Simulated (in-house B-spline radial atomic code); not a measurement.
Two electrons outside the [Rn] 5f14 6d10 7s2 core: Fl

Computed with an all-electron radial atomic-structure program (B-spline basis): configuration interaction (CI) of the two valence electrons in the field of the frozen Dirac-Fock core, alone and with many-body perturbation theory for the core (screened one- and two-electron correlation potentials), Breit and QED terms; no-pair Dirac Hamiltonian, finite nucleus. Labels give the configuration (outer n counted up each series) and the leading LS term, or the jj pair where no LS term holds 70 %.

The outer s² shell of this core is soft: its mixing with p² is only treated to second order, so levels can be several per cent off.

The configuration is carried over from the isoelectronic series.

Excitation energies (cm⁻¹):

```
           level  purity of the LS term  CI alone  CI + MBPT + Breit + QED  Landé g of the LS mixture
         7p2 3P0                  0.748         0                        0                          -
         7p2 3P1                  0.903         ?                        ?                          ?
  7p2 (1/2,3/2)2             0.537 (1D)         ?                        ?                          ?
       7p8s 3P°0                    1.0     37500                    47486                          -
7p8s (1/2,1/2)°1             0.677 (3P)     37789                    47805                       1.34
```

**Question.** Where does 7p2 3P1 lie?

**Answer.** 25376 cm⁻¹ in CI alone and 29027 cm⁻¹ with all corrections; g = 1.50.

**Question.** Where does 7p2 (1/2,3/2)2 lie?

**Answer.** 27755 cm⁻¹ in CI alone and 31743 cm⁻¹ with all corrections; g = 1.20.

**Question.** What is the first ionisation energy?

**Answer.** 9.0075 eV to the 7p1/2 state of the next ion (7.6369 eV from CI alone).

Some electric-dipole lines (reduced elements in atomic units, length form; vacuum wavelengths from the computed energies):

```csv
upper,lower,D bare (size),D with core polarisation (size),λ (nm),A (s⁻¹)
"7p8s (1/2,1/2)°1",7p2 3P0,1.15,1.05,209.18,8.1e+07
```

Weak lines are less accurate than strong ones.

The run behind this took 2.7 min on one thread (processor not recorded).
